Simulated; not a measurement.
`[CH3][GeH2]/[N]=C\O` → 2 C• + Ge• + 7 H• + N• + O•  (atomization)

Calculated with an electronic-structure code (gas phase, PBE0-D4/def2-TZVP geometries, no zero-point term in ΔE). CBS: MP2 limit from def2 TZ/QZ plus the TZ coupled-cluster correction, frozen cores. This one scheme is used for every species, atoms too. Functionals use def2-TZVPP. B3LYP here is the variant with VWN-RPA as its local correlation; programs differ in this. Open shells (•) are unrestricted, without spin–orbit coupling. Spin–orbit coupling would lower the free atoms: a little for C, O; clearly for Ge. For Ge outer-core shells are correlated without core-valence functions, so the limit isn't a true one: a few kJ/mol of doubt a bond, and 10 to 20 or more in all where bonds break to atoms. Scalar relativity is left out up to krypton. One conformer a species, not always the lowest.

`[CH3][GeH2]/[N]=C\O`:

Z-matrix (Å, degrees):
```
C
Ge 1 1.941
H 1 1.091 2 110.7
H 1 1.090 2 109.2 3 120.2
H 1 1.090 2 110.0 3 -120.5
N 2 1.849 1 107.1 3 -175.5
H 2 1.560 1 110.1 3 62.3
H 2 1.537 1 112.5 3 -58.2
C 6 1.254 2 125.7 1 -125.6
O 9 1.349 6 129.9 2 -0.8
H 9 1.093 6 121.4 2 179.2
H 10 0.968 9 109.0 6 0.5
```

```csv
level,ΔE (kJ/mol),difference from CCSD(T)/CBS
PBE-D4,4459.2,97.3
r2SCAN-D4,4363.5,1.6
PBE0-D4,4357.7,-4.2
B3LYP-D4,4356.0,-5.9
ωB97X-V,4373.4,11.5
ωB97M-V,4359.0,-2.9
B2PLYP,4313.2,-48.7
PBE,4436.4,74.5
r2SCAN,4357.7,-4.2
PBE0,4338.5,-23.4
B3LYP,4319.4,-42.5
HF/def2-TZVPP,3033.8,-1328.1
MP2/def2-TZVPP,4314.7,-47.2
SCS-MP2/def2-TZVPP,4303.0,-58.9
CCSD/def2-TZVPP,4177.6,-184.3
CCSD(T)/def2-TZVPP,4253.1,-108.8
HF/def2-QZVPP,3037.8,-1324.1
MP2/def2-QZVPP,4378.4,16.5
SCS-MP2/def2-QZVPP,4378.0,16.1
HF/CBS(def2),3038.4,-1323.5
MP2/CBS(def2),4423.4,61.5
CCSD/CBS(def2),4286.3,-75.6
CCSD(T)/CBS,4361.9,0
```

Largest T1 diagnostic among the species: 0.013.

The D4 term adds +36.6 kJ/mol with B3LYP and +19.2 kJ/mol with PBE0; it sums over pairs of atoms, weighted by their polarisabilities, and B3LYP, whose exchange is more repulsive, gets the larger term. In def2-TZVPP, CCSD(T) changes the Hartree–Fock value by +1219.3 kJ/mol (the triples alone add +75.5 kJ/mol) and MP2 changes it by +1280.9 kJ/mol; breaking electron pairs costs correlation energy, which Hartree–Fock lacks. From PBE to PBE0 (25 % exact exchange), in def2-TZVPP and without D4, ΔE moves by −97.9 kJ/mol: exact exchange takes away binding that semilocal exchange gives to molecules.

For atomizations the MP2-based limit and the directly extrapolated one differ by several kJ/mol either way, and by 10 to 25 for some Ge, Se and Sn compounds, so smaller differences from it don't rank the levels.

Wall times of runs on species here (12 atoms): PBE-D4/def2-TZVPP single point, 3.1 s; B3LYP-D4/def2-TZVPP single point, 6 s; r2SCAN-D4/def2-TZVPP single point, 6 s; wB97M-V/def2-TZVPP single point, 15 s; PBE0-D4/def2-TZVP relaxation, 45 s; CCSD(T)/def2-TZVPP single point, 6.6 min. They ran on 4 threads of Arm Neoverse V1. The hosts were shared, so the times are rough. The program was a development build.
